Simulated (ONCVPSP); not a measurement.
## Plane-wave convergence, ONCV potential for manganese (Mn)

ONCVPSP 4.0.1 input, shortened (lines: element, Z, core and valence counts, functional; n l f; lmax; l rc ep ncon nbas qcut; lloc lpopt rc5 dvloc0; l nproj debl; icmod fcfact rcfact), PBE, scalar-relativistic:

```
  Mn 25.00    3    5        4      upf
    1    0    2.00
    2    0    2.00
    2    1    6.00
    3    0    2.00
    3    1    6.00
    3    2    5.00
    4    0    1.75
    4    1    0.25
    3
    0    1.55    0.00    3    6    9.50
    1    1.90    0.00    3    7    8.40
    2    1.55    0.00    5   10   10.80
    3    1.95    0.27    3    7    5.20
    2    5    1.55    0.00
    0    2    0.70
    1    2    3.50
    2    0    1.60
    3    2    2.70
    0    0.00    0.00
```

Q: For each optimised wave give the share of its norm inside rc, the residual kinetic energy above qcut (Ha) and the cutoffs (Ha) for errors of 10, 1, 0.1 and 0.01 mHa per electron.

A:

```tsv
wave	norm inside rc	residual KE	10 mHa	1 mHa	0.1 mHa	0.01 mHa
3s	0.969	7.9e-08	9.7	23.1	29.2	34.0
4s	0.059	1.2e-08	6.3	19.4	27.8	33.8
3p	0.983	5.0e-08	18.4	22.8	26.5	29.6
4p	0.041	1.1e-08	11.8	17.9	22.9	26.9
3d	0.757	3.2e-06	37.7	45.2	51.1	55.8
f projector 1	0.002	7.5e-07	0.8	1.8	5.1	9.4
f projector 2	0.363	1.4e-02	14.3	29.9	69.9	97.4
```

The occupied waves need 45 Ha and 51 Ha for 1 and 0.1 mHa. Rows with under 1 % of the norm inside rc give no meaningful cutoff. Note: ghosts flagged at negative energy: s at -261.5 eV; GHOST(+) flagged for f at 106.0 eV. A true bound ghost makes a file unfit for plane-wave use. 1 of 4 tests not solved or not reliable.

The ONCVPSP run behind this took 5.5 s of wall time on one thread (processor not recorded).
